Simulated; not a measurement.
# Molecular dynamics of BrClH4Sn

The input (input.yaml):

```yaml
crystal:
  periodic: [false, false, false]
  atoms:
    - { symbol: Sn, position_ang: [-0.218469, 0.0, -0.139089] }
    - { symbol: Cl, position_ang: [0.030682, -1.0e-06, 2.577137] }
    - { symbol: H, position_ang: [1.494903, 0.0, 0.019116] }
    - { symbol: H, position_ang: [-0.697118, 1.474519, -0.850554] }
    - { symbol: H, position_ang: [-0.697117, -1.474519, -0.850554] }
    - { symbol: Br, position_ang: [-2.774648, 0.0, 1.14363] }
    - { symbol: H, position_ang: [-1.418831, 1.0e-06, 2.298216] }
basis:
  gaussian: { orbitals: def2-SVP }
hamiltonian:
  xc: pbe0
md:
  timestep: 0.5
  n_steps: 200
  ensemble: nve
  temperature: 300.0
  initial_velocities: maxwell_boltzmann
  seed: 11960
```

Run as:

```bash
$ dft run input.yaml --threads 2 --pin off --max-ram 3072MiB --backend cpu --events-out ev --progress --plain --runs-dir out
```

It starts at the highest image of a converged band, a first-order saddle point between two minima.

Output, in part (one step line in 3, the closing report, with atoms numbered from 0):

```
md step     0: t =     0.00 fs  T =   300.0 K  F+E_penalty+E_count = -88440.73979259 eV  E_kin = 0.193890 eV  conserved = -88440.54590259 eV  (26 SCF iters)
md step     3: t =     1.50 fs  T =   271.3 K  F+E_penalty+E_count = -88440.72112308 eV  E_kin = 0.175366 eV  conserved = -88440.54575686 eV  (29 SCF iters)
md step     6: t =     3.00 fs  T =   213.8 K  F+E_penalty+E_count = -88440.68369922 eV  E_kin = 0.138161 eV  conserved = -88440.54553869 eV  (29 SCF iters)
md step     9: t =     4.50 fs  T =   171.9 K  F+E_penalty+E_count = -88440.65650759 eV  E_kin = 0.111075 eV  conserved = -88440.54543225 eV  (24 SCF iters)
md step    12: t =     6.00 fs  T =   168.4 K  F+E_penalty+E_count = -88440.65431805 eV  E_kin = 0.108816 eV  conserved = -88440.54550247 eV  (29 SCF iters)
md step    15: t =     7.50 fs  T =   189.4 K  F+E_penalty+E_count = -88440.66809902 eV  E_kin = 0.122416 eV  conserved = -88440.54568313 eV  (29 SCF iters)
md step    18: t =     9.00 fs  T =   198.9 K  F+E_penalty+E_count = -88440.67433821 eV  E_kin = 0.128527 eV  conserved = -88440.54581102 eV  (25 SCF iters)
md step    21: t =    10.50 fs  T =   173.9 K  F+E_penalty+E_count = -88440.65811493 eV  E_kin = 0.112408 eV  conserved = -88440.54570690 eV  (29 SCF iters)
md step    24: t =    12.00 fs  T =   139.2 K  F+E_penalty+E_count = -88440.63535902 eV  E_kin = 0.089934 eV  conserved = -88440.54542550 eV  (29 SCF iters)
md step    27: t =    13.50 fs  T =   149.7 K  F+E_penalty+E_count = -88440.64210445 eV  E_kin = 0.096739 eV  conserved = -88440.54536504 eV  (23 SCF iters)
md step    30: t =    15.00 fs  T =   216.3 K  F+E_penalty+E_count = -88440.68542749 eV  E_kin = 0.139778 eV  conserved = -88440.54564970 eV  (28 SCF iters)
md step    33: t =    16.50 fs  T =   283.8 K  F+E_penalty+E_count = -88440.72931953 eV  E_kin = 0.183440 eV  conserved = -88440.54587949 eV  (28 SCF iters)
md step    36: t =    18.00 fs  T =   304.0 K  F+E_penalty+E_count = -88440.74227130 eV  E_kin = 0.196448 eV  conserved = -88440.54582361 eV  (28 SCF iters)
md step    39: t =    19.50 fs  T =   283.8 K  F+E_penalty+E_count = -88440.72905438 eV  E_kin = 0.183442 eV  conserved = -88440.54561245 eV  (29 SCF iters)
md step    42: t =    21.00 fs  T =   265.2 K  F+E_penalty+E_count = -88440.71682055 eV  E_kin = 0.171377 eV  conserved = -88440.54544355 eV  (23 SCF iters)
md step    45: t =    22.50 fs  T =   282.7 K  F+E_penalty+E_count = -88440.72817432 eV  E_kin = 0.182737 eV  conserved = -88440.54543762 eV  (24 SCF iters)
md step    48: t =    24.00 fs  T =   337.5 K  F+E_penalty+E_count = -88440.76375620 eV  E_kin = 0.218147 eV  conserved = -88440.54560950 eV  (29 SCF iters)
md step    51: t =    25.50 fs  T =   394.2 K  F+E_penalty+E_count = -88440.80062290 eV  E_kin = 0.254770 eV  conserved = -88440.54585244 eV  (28 SCF iters)
md step    54: t =    27.00 fs  T =   406.0 K  F+E_penalty+E_count = -88440.80836510 eV  E_kin = 0.262424 eV  conserved = -88440.54594060 eV  (28 SCF iters)
md step    57: t =    28.50 fs  T =   362.6 K  F+E_penalty+E_count = -88440.78003314 eV  E_kin = 0.234349 eV  conserved = -88440.54568374 eV  (28 SCF iters)
md step    60: t =    30.00 fs  T =   320.9 K  F+E_penalty+E_count = -88440.75273017 eV  E_kin = 0.207405 eV  conserved = -88440.54532536 eV  (24 SCF iters)
md step    63: t =    31.50 fs  T =   350.7 K  F+E_penalty+E_count = -88440.77205690 eV  E_kin = 0.226642 eV  conserved = -88440.54541459 eV  (30 SCF iters)
md step    66: t =    33.00 fs  T =   434.4 K  F+E_penalty+E_count = -88440.82656941 eV  E_kin = 0.280727 eV  conserved = -88440.54584197 eV  (29 SCF iters)
md step    69: t =    34.50 fs  T =   488.9 K  F+E_penalty+E_count = -88440.86197446 eV  E_kin = 0.315993 eV  conserved = -88440.54598143 eV  (29 SCF iters)
md step    72: t =    36.00 fs  T =   481.9 K  F+E_penalty+E_count = -88440.85719260 eV  E_kin = 0.311451 eV  conserved = -88440.54574183 eV  (29 SCF iters)
md step    75: t =    37.50 fs  T =   459.2 K  F+E_penalty+E_count = -88440.84223106 eV  E_kin = 0.296795 eV  conserved = -88440.54543573 eV  (30 SCF iters)
md step    78: t =    39.00 fs  T =   483.1 K  F+E_penalty+E_count = -88440.85754358 eV  E_kin = 0.312196 eV  conserved = -88440.54534708 eV  (23 SCF iters)
md step    81: t =    40.50 fs  T =   571.2 K  F+E_penalty+E_count = -88440.91472161 eV  E_kin = 0.369144 eV  conserved = -88440.54557779 eV  (29 SCF iters)
md step    84: t =    42.00 fs  T =   675.8 K  F+E_penalty+E_count = -88440.98276700 eV  E_kin = 0.436792 eV  conserved = -88440.54597515 eV  (28 SCF iters)
md step    87: t =    43.50 fs  T =   721.6 K  F+E_penalty+E_count = -88441.01246723 eV  E_kin = 0.466402 eV  conserved = -88440.54606497 eV  (28 SCF iters)
md step    90: t =    45.00 fs  T =   699.4 K  F+E_penalty+E_count = -88440.99763302 eV  E_kin = 0.452011 eV  conserved = -88440.54562177 eV  (28 SCF iters)
md step    93: t =    46.50 fs  T =   694.9 K  F+E_penalty+E_count = -88440.99448853 eV  E_kin = 0.449120 eV  conserved = -88440.54536899 eV  (25 SCF iters)
md step    96: t =    48.00 fs  T =   755.2 K  F+E_penalty+E_count = -88441.03380454 eV  E_kin = 0.488105 eV  conserved = -88440.54569978 eV  (29 SCF iters)
md step    99: t =    49.50 fs  T =   821.6 K  F+E_penalty+E_count = -88441.07697785 eV  E_kin = 0.531021 eV  conserved = -88440.54595647 eV  (28 SCF iters)
md step   102: t =    51.00 fs  T =   839.8 K  F+E_penalty+E_count = -88441.08859409 eV  E_kin = 0.542744 eV  conserved = -88440.54584989 eV  (28 SCF iters)
md step   105: t =    52.50 fs  T =   825.0 K  F+E_penalty+E_count = -88441.07879480 eV  E_kin = 0.533173 eV  conserved = -88440.54562223 eV  (28 SCF iters)
md step   108: t =    54.00 fs  T =   820.5 K  F+E_penalty+E_count = -88441.07582769 eV  E_kin = 0.530285 eV  conserved = -88440.54554256 eV  (28 SCF iters)
md step   111: t =    55.50 fs  T =   841.1 K  F+E_penalty+E_count = -88441.08927046 eV  E_kin = 0.543602 eV  conserved = -88440.54566825 eV  (25 SCF iters)
md step   114: t =    57.00 fs  T =   866.5 K  F+E_penalty+E_count = -88441.10570932 eV  E_kin = 0.559997 eV  conserved = -88440.54571223 eV  (27 SCF iters)
md step   117: t =    58.50 fs  T =   893.4 K  F+E_penalty+E_count = -88441.12298689 eV  E_kin = 0.577434 eV  conserved = -88440.54555308 eV  (28 SCF iters)
md step   120: t =    60.00 fs  T =   946.8 K  F+E_penalty+E_count = -88441.15763942 eV  E_kin = 0.611906 eV  conserved = -88440.54573375 eV  (28 SCF iters)
md step   123: t =    61.50 fs  T =   993.2 K  F+E_penalty+E_count = -88441.18788856 eV  E_kin = 0.641875 eV  conserved = -88440.54601388 eV  (28 SCF iters)
md step   126: t =    63.00 fs  T =   986.3 K  F+E_penalty+E_count = -88441.18314853 eV  E_kin = 0.637420 eV  conserved = -88440.54572885 eV  (28 SCF iters)
md step   129: t =    64.50 fs  T =   975.7 K  F+E_penalty+E_count = -88441.17596703 eV  E_kin = 0.630570 eV  conserved = -88440.54539667 eV  (23 SCF iters)
md step   132: t =    66.00 fs  T =  1023.7 K  F+E_penalty+E_count = -88441.20710216 eV  E_kin = 0.661590 eV  conserved = -88440.54551188 eV  (29 SCF iters)
md step   135: t =    67.50 fs  T =  1109.5 K  F+E_penalty+E_count = -88441.26289858 eV  E_kin = 0.717060 eV  conserved = -88440.54583893 eV  (28 SCF iters)
md step   138: t =    69.00 fs  T =  1165.2 K  F+E_penalty+E_count = -88441.29909504 eV  E_kin = 0.753051 eV  conserved = -88440.54604358 eV  (28 SCF iters)
md step   141: t =    70.50 fs  T =  1151.0 K  F+E_penalty+E_count = -88441.28969719 eV  E_kin = 0.743869 eV  conserved = -88440.54582817 eV  (28 SCF iters)
md step   144: t =    72.00 fs  T =  1114.3 K  F+E_penalty+E_count = -88441.26554709 eV  E_kin = 0.720202 eV  conserved = -88440.54534557 eV  (22 SCF iters)
md step   147: t =    73.50 fs  T =  1144.0 K  F+E_penalty+E_count = -88441.28479042 eV  E_kin = 0.739344 eV  conserved = -88440.54544606 eV  (23 SCF iters)
md step   150: t =    75.00 fs  T =  1222.8 K  F+E_penalty+E_count = -88441.33620614 eV  E_kin = 0.790307 eV  conserved = -88440.54589918 eV  (27 SCF iters)
md step   153: t =    76.50 fs  T =  1264.5 K  F+E_penalty+E_count = -88441.36322724 eV  E_kin = 0.817248 eV  conserved = -88440.54597944 eV  (28 SCF iters)
md step   156: t =    78.00 fs  T =  1248.0 K  F+E_penalty+E_count = -88441.35231696 eV  E_kin = 0.806577 eV  conserved = -88440.54573956 eV  (28 SCF iters)
md step   159: t =    79.50 fs  T =  1222.6 K  F+E_penalty+E_count = -88441.33561406 eV  E_kin = 0.790161 eV  conserved = -88440.54545266 eV  (28 SCF iters)
md step   162: t =    81.00 fs  T =  1245.6 K  F+E_penalty+E_count = -88441.35051308 eV  E_kin = 0.805026 eV  conserved = -88440.54548721 eV  (28 SCF iters)
md step   165: t =    82.50 fs  T =  1308.7 K  F+E_penalty+E_count = -88441.39168586 eV  E_kin = 0.845823 eV  conserved = -88440.54586279 eV  (28 SCF iters)
md step   168: t =    84.00 fs  T =  1345.1 K  F+E_penalty+E_count = -88441.41521647 eV  E_kin = 0.869314 eV  conserved = -88440.54590276 eV  (28 SCF iters)
md step   171: t =    85.50 fs  T =  1347.1 K  F+E_penalty+E_count = -88441.41621722 eV  E_kin = 0.870613 eV  conserved = -88440.54560423 eV  (28 SCF iters)
md step   174: t =    87.00 fs  T =  1361.8 K  F+E_penalty+E_count = -88441.42582992 eV  E_kin = 0.880109 eV  conserved = -88440.54572088 eV  (28 SCF iters)
md step   177: t =    88.50 fs  T =  1372.0 K  F+E_penalty+E_count = -88441.43256707 eV  E_kin = 0.886721 eV  conserved = -88440.54584627 eV  (29 SCF iters)
md step   180: t =    90.00 fs  T =  1355.5 K  F+E_penalty+E_count = -88441.42167317 eV  E_kin = 0.876050 eV  conserved = -88440.54562337 eV  (29 SCF iters)
md step   183: t =    91.50 fs  T =  1350.2 K  F+E_penalty+E_count = -88441.41809051 eV  E_kin = 0.872611 eV  conserved = -88440.54547941 eV  (29 SCF iters)
md step   186: t =    93.00 fs  T =  1382.5 K  F+E_penalty+E_count = -88441.43920189 eV  E_kin = 0.893530 eV  conserved = -88440.54567162 eV  (28 SCF iters)
md step   189: t =    94.50 fs  T =  1414.9 K  F+E_penalty+E_count = -88441.46045621 eV  E_kin = 0.914459 eV  conserved = -88440.54599683 eV  (28 SCF iters)
md step   192: t =    96.00 fs  T =  1387.3 K  F+E_penalty+E_count = -88441.44255748 eV  E_kin = 0.896582 eV  conserved = -88440.54597557 eV  (28 SCF iters)
md step   195: t =    97.50 fs  T =  1311.5 K  F+E_penalty+E_count = -88441.39308813 eV  E_kin = 0.847619 eV  conserved = -88440.54546880 eV  (28 SCF iters)
md step   198: t =    99.00 fs  T =  1284.0 K  F+E_penalty+E_count = -88441.37520519 eV  E_kin = 0.829881 eV  conserved = -88440.54532382 eV  (22 SCF iters)
md step   200: t =   100.00 fs  T =  1311.5 K  F+E_penalty+E_count = -88441.39329059 eV  E_kin = 0.847619 eV  conserved = -88440.54567178 eV  (25 SCF iters)
Total energy: -88441.39331937 eV, -3250.1612567572 hartree
Atom 0 at     0.080591    -0.001267    -0.130638 Å, force     0.964373    -0.197487     0.951254 eV/Å
Atom 1 at     0.446893     0.001110     2.291117 Å, force    -0.233442     0.001815    -0.728037 eV/Å
Atom 2 at     1.701031     0.066010    -0.757045 Å, force    -0.471652    -0.149295     0.063628 eV/Å
Atom 3 at    -0.780466     1.395229    -0.371319 Å, force    -0.292390     0.636184    -0.222079 eV/Å
Atom 4 at    -0.867830    -1.377591    -0.333653 Å, force     0.062712    -0.293580    -0.224007 eV/Å
Atom 5 at    -3.392844    -0.000024     1.258681 Å, force    -0.866735    -0.010997    -0.438256 eV/Å
Atom 6 at    -2.223856     0.028349     2.021793 Å, force     0.837135     0.013360     0.597497 eV/Å
Dipole moment:     0.103390    -0.015584    -0.584074 e Å
```

The run went to its last step. The conserved energy stayed within 0.091 meV per atom of its start (net change 0.033 meV per atom), so the integration is sound. The kinetic energy rose, since the run started high on the potential surface and went downhill. It ends in pieces (BrH + ClH3Sn), so much of that is their flight and rotation, not heat. A run of 0.1 ps of so small a system gives no equilibrium averages. The orbitals stay closed-shell, which can raise the energy where a bond breaks towards radicals; this wasn't checked here.

Between its relaxed ends the band would form Sn1–Br6, Cl2–H7 and break Sn1–Cl2, Br6–H7. These pairs go: Sn1–Br6 2.86 → 3.74 Å, Cl2–H7 1.48 → 2.68 Å, Sn1–Cl2 2.73 → 2.45 Å, Br6–H7 1.78 → 1.40 Å. In the last frame they stand as before the step (other bonds may differ from the relaxed reactants and products). It ends as BrH + ClH3Sn. Pairs count as bonded within 1.25 times the sum of covalent radii (0.12 Å more for H–H).

Last frame:

```xyz
7
Properties=species:S:1:pos:R:3
Sn 0.081 -0.001 -0.131
Cl 0.447 0.001 2.291
H 1.701 0.066 -0.757
H -0.780 1.395 -0.371
H -0.868 -1.378 -0.334
Br -3.393 0.000 1.259
H -2.224 0.028 2.022
```

The run took 9.5 min on 2 threads of Arm Neoverse V1, with other jobs on the host, peak memory 0.23 GiB.
